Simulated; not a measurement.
Species: the uranium ion U+. Configuration: [Rn] 5f3 7s2.

Calculated with a radial shooting solver on a logarithmic mesh with Libxc functionals: Dirac Kohn-Sham, HCTH/407, spin-unpolarised, spherical densities, finite nucleus; open shells fill j = l - 1/2 first; Fermi nuclear charge, rms radius 5.8571 fm.

Energy parts (eV):
| part | energy |
|---|---|
| total | -764073.44 |
| kinetic | 934032.75 |
| electron-nucleus | -1969450.31 |
| Hartree | 284761.70 |
| exchange-correlation | -13417.58 |

Orbitals (lengths in bohr, moments of r in powers of bohr; r(90%) holds 90 % of the orbital's charge):
orbital  occ.  eigenvalue (eV)  r(90%)
1s1/2       2        -115626.2  0.0253
2s1/2       2        -21617.88  0.0895
2p1/2       2        -20874.32  0.0775
2p3/2       4        -17048.48  0.0910
3s1/2       2        -5466.178   0.217
3p1/2       2        -5122.147   0.209
3p3/2       4        -4240.230   0.235
3d3/2       4        -3685.766   0.210
3d5/2       6        -3506.440   0.217
4s1/2       2        -1399.297   0.458
4p1/2       2        -1243.125   0.461
4p3/2       4        -1012.798   0.512
4d3/2       4        -761.3399   0.520
4d5/2       6        -718.8722   0.536
4f5/2       6        -387.8682   0.545
4f7/2       8        -376.7793   0.552
5s1/2       2        -316.8830   0.942
5p1/2       2        -255.9824   0.988
5p3/2       4        -201.3681    1.10
5d3/2       4        -111.6193    1.26
5d5/2       6        -103.4961    1.30
5f5/2       3         -11.4412    2.30
5f7/2       0         -10.5706    2.38
6s1/2       2         -55.2665    2.09
6p1/2       2         -37.5671    2.35
6p3/2       4         -28.5069    2.69
6d3/2       0          -9.1216    4.26
6d5/2       0          -8.4782    4.48
7s1/2       2          -9.8472    5.40
7p1/2       0          -6.5525    6.62
7p3/2       0          -5.6106    7.29

The highest occupied level is 7s1/2 at -9.847 eV. The configuration is held as typed, so some empty levels lie below it. Summed over all electrons, <r^2> = 83.88 bohr^2, which gives a Langevin (diamagnetic) susceptibility term of -66.4 x 10^-6 cm^3/mol. For comparison, the ionisation energy in NIST's Atomic Spectra Database is 11.6 eV (measured). In exact Kohn-Sham theory the highest level is minus the ionisation energy, but local and semilocal functionals leave it too shallow, through self-interaction and a potential that decays too fast; potentials with the right tail come closer.

Beside tabulated values, note that spin-unpolarised runs miss the spin-polarisation part of the exchange energy of open shells.

Timing: the calculation behind this took 0.18 s of wall time on one thread (processor not recorded).
